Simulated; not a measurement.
Values are calculated unless marked as measured or tabulated.
Am III, 93 electrons, occupied as [Rn] 5f7.

Code: a radial shooting solver on a logarithmic mesh with Libxc functionals. Model: scalar-relativistic Kohn-Sham, SOGGA, spin-polarised, spherical densities, finite nucleus; open shells are filled with parallel spins first (spin-orbit coupling, left out, can overturn this in heavy ions); Fermi nuclear charge, rms radius 5.9048 fm.

Energy parts (hartree):
| part | energy |
|---|---|
| total | -30357.6822 |
| kinetic | 36142.5489 |
| electron-nucleus | -77219.9635 |
| Hartree | 11211.9843 |
| exchange-correlation | -492.2520 |

Orbitals (lengths in bohr, moments of r in powers of bohr; <r^-3> diverges for s and p1/2; r(max) is where P^2 peaks):
[
 {"orbital": "1s down", "occ.": "1", "eigenvalue (hartree)": "-4607.354", "<r^-3>": "-", "r(max)": "0.007666"},
 {"orbital": "1s up", "occ.": "1", "eigenvalue (hartree)": "-4607.354", "<r^-3>": "-", "r(max)": "0.007666"},
 {"orbital": "2s up", "occ.": "1", "eigenvalue (hartree)": "-872.6340", "<r^-3>": "-", "r(max)": "0.04597"},
 {"orbital": "2s down", "occ.": "1", "eigenvalue (hartree)": "-872.6331", "<r^-3>": "-", "r(max)": "0.04597"},
 {"orbital": "2p up", "occ.": "3", "eigenvalue (hartree)": "-717.3206", "<r^-3>": "54480", "r(max)": "0.03962"},
 {"orbital": "2p down", "occ.": "3", "eigenvalue (hartree)": "-717.3198", "<r^-3>": "54480", "r(max)": "0.03962"},
 {"orbital": "3s up", "occ.": "1", "eigenvalue (hartree)": "-222.9396", "<r^-3>": "-", "r(max)": "0.1304"},
 {"orbital": "3s down", "occ.": "1", "eigenvalue (hartree)": "-222.9133", "<r^-3>": "-", "r(max)": "0.1304"},
 {"orbital": "3p up", "occ.": "3", "eigenvalue (hartree)": "-180.1372", "<r^-3>": "13380", "r(max)": "0.1339"},
 {"orbital": "3p down", "occ.": "3", "eigenvalue (hartree)": "-180.1097", "<r^-3>": "13380", "r(max)": "0.1339"},
 {"orbital": "3d up", "occ.": "5", "eigenvalue (hartree)": "-144.6699", "<r^-3>": "1444", "r(max)": "0.1096"},
 {"orbital": "3d down", "occ.": "5", "eigenvalue (hartree)": "-144.6481", "<r^-3>": "1444", "r(max)": "0.1096"},
 {"orbital": "4s up", "occ.": "1", "eigenvalue (hartree)": "-58.17036", "<r^-3>": "-", "r(max)": "0.2897"},
 {"orbital": "4s down", "occ.": "1", "eigenvalue (hartree)": "-58.15243", "<r^-3>": "-", "r(max)": "0.2897"},
 {"orbital": "4p up", "occ.": "3", "eigenvalue (hartree)": "-44.19674", "<r^-3>": "3580", "r(max)": "0.3111"},
 {"orbital": "4p down", "occ.": "3", "eigenvalue (hartree)": "-44.18119", "<r^-3>": "3579", "r(max)": "0.3111"},
 {"orbital": "4d up", "occ.": "5", "eigenvalue (hartree)": "-30.72318", "<r^-3>": "354.3", "r(max)": "0.3138"},
 {"orbital": "4d down", "occ.": "5", "eigenvalue (hartree)": "-30.70602", "<r^-3>": "354.3", "r(max)": "0.3139"},
 {"orbital": "4f up", "occ.": "7", "eigenvalue (hartree)": "-16.67407", "<r^-3>": "80.31", "r(max)": "0.2707"},
 {"orbital": "4f down", "occ.": "7", "eigenvalue (hartree)": "-16.64788", "<r^-3>": "80.31", "r(max)": "0.2708"},
 {"orbital": "5s up", "occ.": "1", "eigenvalue (hartree)": "-13.45559", "<r^-3>": "-", "r(max)": "0.5972"},
 {"orbital": "5s down", "occ.": "1", "eigenvalue (hartree)": "-13.36933", "<r^-3>": "-", "r(max)": "0.5963"},
 {"orbital": "5p up", "occ.": "3", "eigenvalue (hartree)": "-9.07234", "<r^-3>": "875.5", "r(max)": "0.6652"},
 {"orbital": "5p down", "occ.": "3", "eigenvalue (hartree)": "-8.96012", "<r^-3>": "884.6", "r(max)": "0.6637"},
 {"orbital": "5d up", "occ.": "5", "eigenvalue (hartree)": "-4.61800", "<r^-3>": "71.26", "r(max)": "0.7483"},
 {"orbital": "5d down", "occ.": "5", "eigenvalue (hartree)": "-4.48087", "<r^-3>": "72.22", "r(max)": "0.7455"},
 {"orbital": "6s up", "occ.": "1", "eigenvalue (hartree)": "-2.41134", "<r^-3>": "-", "r(max)": "1.265"},
 {"orbital": "6s down", "occ.": "1", "eigenvalue (hartree)": "-2.27231", "<r^-3>": "-", "r(max)": "1.269"},
 {"orbital": "6p up", "occ.": "3", "eigenvalue (hartree)": "-1.37630", "<r^-3>": "137.1", "r(max)": "1.523"},
 {"orbital": "6p down", "occ.": "3", "eigenvalue (hartree)": "-1.26998", "<r^-3>": "128.5", "r(max)": "1.541"},
 {"orbital": "5f up", "occ.": "7", "eigenvalue (hartree)": "-0.63431", "<r^-3>": "7.356", "r(max)": "0.9594"},
 {"orbital": "7s up", "occ.": "0", "eigenvalue (hartree)": "-0.54693", "<r^-3>": "-", "r(max)": "3.069"},
 {"orbital": "7s down", "occ.": "0", "eigenvalue (hartree)": "-0.51212", "<r^-3>": "-", "r(max)": "3.157"},
 {"orbital": "6d up", "occ.": "0", "eigenvalue (hartree)": "-0.49736", "<r^-3>": "5.298", "r(max)": "2.196"},
 {"orbital": "5f down", "occ.": "0", "eigenvalue (hartree)": "-0.49697", "<r^-3>": "7.019", "r(max)": "0.9576"},
 {"orbital": "6d down", "occ.": "0", "eigenvalue (hartree)": "-0.44510", "<r^-3>": "4.472", "r(max)": "2.288"}
]

The highest occupied level is 5f up at -17.261 eV. The electron density at the nucleus is 8.739e+06 e/bohr^3 (large components only). Spin moment in Bohr magnetons: 7. The spin density at the nucleus is -22.62 e/bohr^3 (1s 0.06, 2s -2.86, 3s -18.05, 4s 15.99, 5s -73.93, 6s 56.17). Summed over all electrons, <r^2> = 55.86 bohr^2, which gives a Langevin (diamagnetic) susceptibility term of -44.2 x 10^-6 cm^3/mol.

Run time: the calculation behind this took 0.49 s of wall time on one thread (processor not recorded).
